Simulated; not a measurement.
Reactions of `C=CO[SiH2]C`.

Program: an electronic-structure code. Geometries: PBE0-D4/def2-TZVP. ΔE: electronic, gas phase. CCSD(T)/CBS adds triple-zeta CCSD(T) − MP2 to the extrapolated MP2 energy (def2 sets, frozen cores). This one scheme is used for every species, atoms too. Open shells (•) are unrestricted, without spin–orbit coupling. Spin–orbit coupling would lower the free atoms: a little for C, O, Si. Each species was taken in one conformer, which may not be the lowest.

```json
{"reaction": "`C=CO[SiH2]C` + SiH₄ → `C=CO[SiH2][SiH3]` + CH₄", "MP2/CBS(def2) (kcal/mol)": "3.7"}
{"reaction": "`C=CO[SiH2]C` + `BS` → `BSC=C` + `C[SiH2]O`", "MP2/CBS(def2) (kcal/mol)": "-9.0"}
{"reaction": "`C=CO[SiH2]C` + `NCOC[SiH3]` → `C=CO[SiH2][SiH3]` + `CCOCN`", "MP2/CBS(def2) (kcal/mol)": "7.0"}
{"reaction": "`C=CO[SiH2]C` → `C1C[SiH2]CO1`", "MP2/CBS(def2) (kcal/mol)": "24.8"}
{"reaction": "`C=CO[SiH2]C` → `O[SiH]1CCC1`", "MP2/CBS(def2) (kcal/mol)": "-16.8"}
{"reaction": "`C=CO[SiH2]C` → `CC(C)[Si]O`", "MP2/CBS(def2) (kcal/mol)": "7.0"}
{"reaction": "`C=CO[SiH2]C` → 3 C• + 8 H• + O• + Si•", "MP2/CBS(def2) (kcal/mol)": "1218.1"}
{"reaction": "`C=CO[SiH2]C` → `C=C[SiH](C)O`", "MP2/CBS(def2) (kcal/mol)": "-17.2"}
{"reaction": "`C=CO[SiH2]C` + `OCO` → `C=COCO` + `C[SiH2]O`", "MP2/CBS(def2) (kcal/mol)": "-0.7"}
{"reaction": "`C=CO[SiH2]C` → `CC1(O)C[SiH2]1`", "MP2/CBS(def2) (kcal/mol)": "43.6"}
```

(1) Give the CCSD(T)/CBS values in the same order. (Estimate.)

Largest T1 diagnostic: 0.015, for `BS`.

Answers

(1) The program gave: 2.3, -7.3, 5.2, 24.9, -13.4, 6.9, 1203.8, -16.3, -0.4, 44.9 kcal/mol.

Wall-clock times of runs on species here (5 to 14 atoms): PBE0-D4/def2-TZVP relaxation (16 runs), 0.85 to 73 s each on 2 to 4 threads, plus one NVIDIA H100 GPU for one of the runs; PBE0-D4/def2-TZVP vibrational analysis (10 runs), 1.7 s to 5.1 min each on 2 to 4 threads. They ran on various AMD EPYC and Arm Neoverse processors (where recorded). Some hosts and some GPUs were shared, and the program was a development build.
